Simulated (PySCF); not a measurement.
Geometry:
| atom | x (Å) | y (Å) | z (Å) |
| --- | --- | --- | --- |
| Cu1 | -0.060 | 0.042 | -1.935 |
| N2 | -0.024 | 0.014 | -0.032 |
| C3 | -0.055 | -1.152 | 0.633 |
| C4 | -0.030 | -1.218 | 2.020 |
| C5 | 0.029 | -0.033 | 2.749 |
| C6 | 0.061 | 1.176 | 2.059 |
| C7 | 0.033 | 1.157 | 0.671 |
| H8 | -0.100 | -2.059 | 0.027 |
| H9 | -0.057 | -2.190 | 2.515 |
| H10 | 0.050 | -0.051 | 3.841 |
| H11 | 0.108 | 2.131 | 2.585 |
| H12 | 0.057 | 2.085 | 0.094 |
| N13 | -0.074 | 0.057 | -3.739 |
| C14 | -0.020 | 0.011 | -4.923 |
| S15 | 0.049 | -0.046 | -6.524 |

PySCF 2.14.0 with density-fitted response routines calculation with PBE0-D3(BJ)/def2-SVP structure and B3LYP/pcSseg-1 (pcSseg-2 on Cu) with gauge-including orbitals; gas phase, equivalent nuclei averaged, relativity neglected, single conformer.

References, each an isolated molecule treated in the same way: $^{13}$C (σ = 179.24 ppm) and $^{1}$H (σ = 31.38 ppm) vs TMS; $^{15}$N (σ = 263.54 ppm) against NH3; $^{33}$S (σ = 485.41 ppm) against CS2.

```
 atoms   nucleus  count  δ (ppm)
   S15  $^{33}$S      1        ?
    C5  $^{13}$C      1    145.9
H8/H12   $^{1}$H      2     8.50
 C3/C7  $^{13}$C      2    156.6
   H10   $^{1}$H      1     7.85
   N13  $^{15}$N      1    143.2
 C4/C6  $^{13}$C      2    132.1
H9/H11   $^{1}$H      2        ?
    N2  $^{15}$N      1    285.0
   C14  $^{13}$C      1        ?
```

Problem. Estimate the values marked ?.

Solution. 
- C14: 149.3 ppm, carbon bonded to N, S
- H9/H11: 7.40 ppm, hydrogen on a carbon bonded to 2 C
- S15: -259 ppm, sulfur bonded to C

Shifts are as computed, not scaled to solution data. Of 1328 compounds with measured shifts, 309 miss one by over three times the rms of a fit or turn the order of signals round; such compounds aren't used in these exercises. Signals without a measured value on file couldn't be tested in this way. Experimental scales use liquid or dissolved standards, which lie at an offset from isolated NH3 (liquid NH3: subtract about 20 ppm). Unscaled 15N shifts of sp2 nitrogen often come out too high even then, by a few to some tens of ppm.

Timing: the B3LYP/pcSseg-1 Cu:pcSseg-2 NMR shielding run behind this (15 atoms in its input) took 2 min (wall time) on 2 threads of Intel Xeon at 2.5 GHz, with a peak memory of 2.2 GiB. The host was shared with other jobs, which can slow a run.
